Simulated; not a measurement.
Rn4+, configuration [Xe] 4f14 5d10 6p2 5f2 (not the ground configuration).

Calculated with a radial shooting solver on a logarithmic mesh with Libxc functionals: scalar-relativistic Kohn-Sham, r2SCAN, spin-polarised, spherical densities, finite nucleus; open shells are filled with parallel spins first (spin-orbit coupling, left out, can overturn this in heavy ions); meta-GGA in the generalised Kohn-Sham scheme; Fermi nuclear charge, rms radius 5.6915 fm.

Energy parts (Ry):
part                        energy
total                  -47087.5700
kinetic                 53960.2057
electron-nucleus      -117831.2405
Hartree                 17620.6788
exchange-correlation     -837.2140

Orbitals (lengths in bohr, moments of r in powers of bohr; r(max) is where P^2 peaks; r(90%) holds 90 % of the orbital's charge):
1s up: occ. 1; eigenvalue (Ry) -7255.561; r(90%) 0.0277; <r^4> 2.787e-07; r(max) 0.009126; <r> 0.01504
1s down: occ. 1; eigenvalue (Ry) -7255.553; r(90%) 0.0277; <r^4> 2.787e-07; r(max) 0.009126; <r> 0.01504
2s up: occ. 1; eigenvalue (Ry) -1326.491; r(90%) 0.0985; <r^4> 0.00003937; r(max) 0.05340; <r> 0.06324
2s down: occ. 1; eigenvalue (Ry) -1326.492; r(90%) 0.0985; <r^4> 0.00003937; r(max) 0.05340; <r> 0.06324
2p up: occ. 3; eigenvalue (Ry) -1125.490; r(90%) 0.0948; <r^4> 0.00003380; r(max) 0.04490; <r> 0.05800
2p down: occ. 3; eigenvalue (Ry) -1125.487; r(90%) 0.0948; <r^4> 0.00003380; r(max) 0.04490; <r> 0.05800
3s up: occ. 1; eigenvalue (Ry) -328.8646; r(90%) 0.239; <r^4> 0.001397; r(max) 0.1506; <r> 0.1630
3s down: occ. 1; eigenvalue (Ry) -328.8551; r(90%) 0.239; <r^4> 0.001397; r(max) 0.1506; <r> 0.1630
3p up: occ. 3; eigenvalue (Ry) -271.7992; r(90%) 0.248; <r^4> 0.001598; r(max) 0.1518; <r> 0.1659
3p down: occ. 3; eigenvalue (Ry) -271.7889; r(90%) 0.248; <r^4> 0.001598; r(max) 0.1518; <r> 0.1659
3d up: occ. 5; eigenvalue (Ry) -216.9161; r(90%) 0.233; <r^4> 0.001231; r(max) 0.1240; <r> 0.1506
3d down: occ. 5; eigenvalue (Ry) -216.9079; r(90%) 0.233; <r^4> 0.001231; r(max) 0.1240; <r> 0.1506
4s up: occ. 1; eigenvalue (Ry) -81.56934; r(90%) 0.510; <r^4> 0.02947; r(max) 0.3374; <r> 0.3565
4s down: occ. 1; eigenvalue (Ry) -81.55902; r(90%) 0.510; <r^4> 0.02947; r(max) 0.3374; <r> 0.3565
4p up: occ. 3; eigenvalue (Ry) -62.80843; r(90%) 0.551; <r^4> 0.03991; r(max) 0.3574; <r> 0.3812
4p down: occ. 3; eigenvalue (Ry) -62.79907; r(90%) 0.551; <r^4> 0.03991; r(max) 0.3574; <r> 0.3812
4d up: occ. 5; eigenvalue (Ry) -42.06459; r(90%) 0.591; <r^4> 0.05213; r(max) 0.3620; <r> 0.3985
4d down: occ. 5; eigenvalue (Ry) -42.05419; r(90%) 0.591; <r^4> 0.05210; r(max) 0.3621; <r> 0.3984
4f up: occ. 7; eigenvalue (Ry) -19.49698; r(90%) 0.638; <r^4> 0.07192; r(max) 0.3215; <r> 0.4071
4f down: occ. 7; eigenvalue (Ry) -19.48271; r(90%) 0.638; <r^4> 0.07174; r(max) 0.3215; <r> 0.4069
5s up: occ. 1; eigenvalue (Ry) -18.44308; r(90%) 1.09; <r^4> 0.6264; r(max) 0.7209; <r> 0.7710
5s down: occ. 1; eigenvalue (Ry) -18.40367; r(90%) 1.09; <r^4> 0.6240; r(max) 0.7207; <r> 0.7706
5p up: occ. 3; eigenvalue (Ry) -12.97560; r(90%) 1.25; <r^4> 1.054; r(max) 0.8007; <r> 0.8708
5p down: occ. 3; eigenvalue (Ry) -12.92635; r(90%) 1.24; <r^4> 1.038; r(max) 0.8004; <r> 0.8689
5d up: occ. 5; eigenvalue (Ry) -6.83747; r(90%) 1.57; <r^4> 2.634; r(max) 0.9326; <r> 1.067
5d down: occ. 5; eigenvalue (Ry) -6.74116; r(90%) 1.54; <r^4> 2.452; r(max) 0.9298; <r> 1.053
5f up: occ. 2; eigenvalue (Ry) -1.95328; r(90%) 3.18; <r^4> 42.08; r(max) 1.607; <r> 2.027
6p up: occ. 2; eigenvalue (Ry) -3.49310; r(90%) 2.93; <r^4> 32.03; r(max) 1.903; <r> 2.070
6p down: occ. 0; eigenvalue (Ry) -3.10837; r(90%) 2.97; <r^4> 33.70; r(max) 1.895; <r> 2.081

The highest occupied level is 5f up at -26.576 eV. The configuration is held as typed, so some empty levels lie below it. The density falls to 0.001 e/bohr^3 at r = 3.82 bohr. The spin density at the nucleus is -2.428 e/bohr^3 (1s -2.140, 2s 1.228, 3s -0.284, 4s 3.261, 5s -4.493).

Timing: the run behind this took 0.25 s on one thread (processor not recorded).
